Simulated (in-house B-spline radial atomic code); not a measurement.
Ionising Mt X (Mt9+) with different functionals

Computed with a B-spline radial code for spherical atoms: four-component Dirac-Coulomb Hamiltonian, Fermi nucleus of rms radius 6.01962 fm, spin-restricted, spherical fractional occupations for the functionals. The ionisation energy is the difference of two self-consistent energies, [Rn] 5f14 → [Rn] 5f13, without Breit or QED terms; ε is the level of the shell that loses the electron (mean over j). The electron is taken from both j subshells in proportion to 2j + 1, so the result is a j average, not the step between ground levels.

Hybrids are left out here: with spherical fractional occupations of an open shell their exact exchange keeps a self-interaction that integer-occupation calculations don't have.

```
           method  rung  ΔSCF (eV)  -ε(5f) (eV)
         LDA VWN5   LDA          ?            ?
 relativistic LDA   LDA          ?            ?
         LDA PW92   LDA     186.32       173.72
LDA exchange-only   LDA     184.11       171.52
              PBE   GGA     186.10       173.49
           PBEsol   GGA     186.11       173.50
             BLYP   GGA     185.71       173.11
             RPBE   GGA     186.06       173.44
             PW91   GGA     186.19       173.57
             BP86   GGA     186.18       173.56
             AM05   GGA     186.16       173.54
             OLYP   GGA     187.10       174.45
```

What does relativistic LDA give?

ΔSCF 186.65 eV, and -ε(5f) = 174.04 eV.

What does LDA VWN5 give?

ΔSCF 186.34 eV, and -ε(5f) = 173.73 eV.

How do they compare with the NIST value?

NIST lists 187 eV ± 2.2 (tabulated theory, ground level to ground level). Errors run from -2.89 to +0.10 eV; all lie within about twice that uncertainty, so the table can't rank the methods.

Run times: 12 timed runs behind this took 2.3 to 2.5 s of wall time each (median 2.4 s), on one thread (processor not recorded).
